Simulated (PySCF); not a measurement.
Bonds to the group Y in Y-Sn(OCH3)3. Gas-phase values, no solvent. Each species was relaxed from one start; no search for lower structures was made at this level. In the def2 sets, heavy atoms carry core potentials. Strings in code marks are SMILES.

Calculation: CAM-B3LYP-D3(BJ)/def2-SVP // PBE0-D3(BJ)/def2-SVP run with PySCF. All candidates: neutral, multiplicity 1. Excitations are Tamm–Dancoff values on a coarser integration grid. The basis has no diffuse functions, so Rydberg states are missing or too high.

```yaml
T1 excitation (TDA): 5.19 eV
brightest of the four lowest singlets (TDA): 6.57 eV
S1 excitation (TDA): 5.83 eV
```

Task: Identify which member has these values.
A) `C[O][Sn]([CH2]c1ccccc1)([O]C)[O]C`
B) `CCC[CH2][Sn]([O]C)([O]C)[O]C`
C) `C[O][Sn]([O]C)([O]C)[CH]1CCCC1`
D) `C=CC[CH2][Sn]([O]C)([O]C)[O]C`

Result: B, `CCC[CH2][Sn]([O]C)([O]C)[O]C`. The others give `C=CC[CH2][Sn]([O]C)([O]C)[O]C`: 4.34 eV, 6.62 eV, 5.83 eV; `C[O][Sn]([O]C)([O]C)[CH]1CCCC1`: 5.01 eV, 6.49 eV, 5.72 eV; `C[O][Sn]([CH2]c1ccccc1)([O]C)[O]C`: 3.93 eV, 5.52 eV, 5.36 eV
